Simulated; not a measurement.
All-electron atom: Cm I in [Rn] 5f7 6d1 7s2 (the NIST ground configuration). Calculated with a radial shooting solver on a logarithmic mesh with Libxc functionals: scalar-relativistic Kohn-Sham, LDA (Slater exchange, Perdew-Wang correlation), spin-polarised, spherical densities, finite nucleus; open shells are filled with parallel spins first (spin-orbit coupling, left out, can overturn this in heavy ions); Fermi nuclear charge, rms radius 5.8153 fm; hard spherical wall at 2 bohr.

Radial electron density D(r) = 4 pi r^2 rho(r):

```
   r/bohr * D(r) (the largest magnitude, 187, reaches the edge; | marks zero)
 0.001493 |            *
 0.001944 |                *
 0.002512 |                      *
  0.00327 |                           *
 0.004258 |                                 *
 0.005545 |                                      *
 0.007163 |                                        *
 0.009327 |                                        *
  0.01214 |                                     *
  0.01569 |                                   *
  0.02043 |                                     *
   0.0266 |                                             *
  0.03464 |                                                      *
  0.04474 |                                                      *
  0.05826 |                                              *
  0.07586 |                                            *
  0.09878 |                                                    *
   0.1276 |                                                   *
   0.1662 |                                     *
   0.2164 |                                  *
   0.2817 |                                       *
   0.3639 |                            *
   0.4739 |               *
    0.617 |             *
    0.797 |          *
    1.038 |       *
    1.351 |     *
     1.76 | *
```

D(r) has 4 maxima, at r = 0.00788, 0.0397, 0.111, 0.273 bohr, and minima at 0.0161, 0.0700, 0.195 bohr, inside which lie 1.82, 10.75, 30.11 electrons.

Timing: the run behind this took 0.37 s (wall time) on one thread (processor not recorded).
